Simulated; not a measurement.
Initial-state core-level shifts of the fermium ion Fm+ when its valence configuration changes from [Rn] 5f12 7s1. Calculated with a radial shooting solver on a logarithmic mesh with Libxc functionals: Dirac Kohn-Sham, PBE, spin-unpolarised, spherical densities, finite nucleus; open shells fill j = l - 1/2 first; Fermi nuclear charge, rms radius 5.89 fm (estimated from 0.836 A^(1/3) + 0.57 fm). Shifts are changes of the shell-averaged eigenvalues in eV (positive: less bound); the change of the density at the nucleus, which sets a Mossbauer isomer shift, is in e/bohr^3, on a base of 1.218e+07.

| valence | 1s | 2s | 4s | 5p | density at nucleus |
|---|---|---|---|---|---|
| 5f12 7p1 | -1.185 | -1.173 | -1.167 | -1.173 | -292 |
| 5f10 6d2 7s1 | -10.215 | -10.756 | -11.449 | -11.065 | +444 |
| 5f12.5 7s0.5 | +2.852 | +2.983 | +3.112 | +3.088 | -250 |
| 5f11 6d1 7s1 | -4.995 | -5.245 | -5.567 | -5.424 | +210 |
| 5f11 7s1 7p1 | -7.571 | -7.884 | -8.173 | -8.050 | +295 |
| 5f11 6d0.5 7s0.5 7p1 | -6.823 | -7.099 | -7.405 | -7.273 | +86 |
| 5f10 7s1 7p2 | -15.724 | -16.428 | -17.044 | -16.678 | +658 |
| 5f11.5 7s1.5 | -3.111 | -3.262 | -3.403 | -3.354 | +290 |
| 5f11.5 6d0.5 7s1 | -2.469 | -2.588 | -2.743 | -2.682 | +102 |

Run times: 10 timed runs behind this took 0.19 to 0.22 s of wall time each (median 0.2 s), on one thread (processor not recorded).
